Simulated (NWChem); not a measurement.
```
              SMILES    formula  geometry optimised at
-  -----------------  ---------  ---------------------
A  [SiH3][O][Cd][Cl]  CdSiH3OCl    PBE-D3(BJ)/def2-SVP
B       [SiH3]B(O)OC   CH7BO2Si          PBE0/def2-SVP
C     [NH3]->[Au][F]     AuNH3F          PBE0/def2-SVP
D             CCCC#N      C4H7N    PBE-D3(BJ)/def2-SVP
```

Rank by dipole moment, lowest first, as NWChem gives it at CAM-B3LYP/def2-SVP; def2 core potentials past Kr. Flexible species stand in one conformer each, which need not be the lowest.

A (0.28 D), B (1.10 D), D (4.00 D), C (8.62 D)
